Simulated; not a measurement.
H5AlBSi, SMILES `[BH2][Al-][SiH3]` (charge -1, multiplicity 3).

Cartesian coordinates (Å):
SMILES: [BH2][Al-][SiH3]
```xyz
8

B      2.3301     0.0991    -0.3309
Al     0.6908    -0.3392     0.8394
Si    -1.6916    -0.0997     0.0616
H      3.4705    -0.0117     0.0439
H      2.1778     0.4941    -1.4630
H     -2.5271     0.8130     0.9198
H     -1.9607     0.4205    -1.3286
H     -2.4899    -1.3761     0.0944
```
Charge -1, spin multiplicity 3.

Task: Give the CASSCF energy (for a triplet in this active space, the same as the ROHF energy) and the corrected energy for frozen-core SC-NEVPT2@CASSCF(2e,2o)/aug-cc-pVTZ // B3LYP-D3(BJ)/def2-TZVPD run with an electronic-structure code.

Result: 
| Property | Result |
|---|---|
| CASSCF energy | -558.4232 Ha |
| corrected energy | -558.7366 Ha |
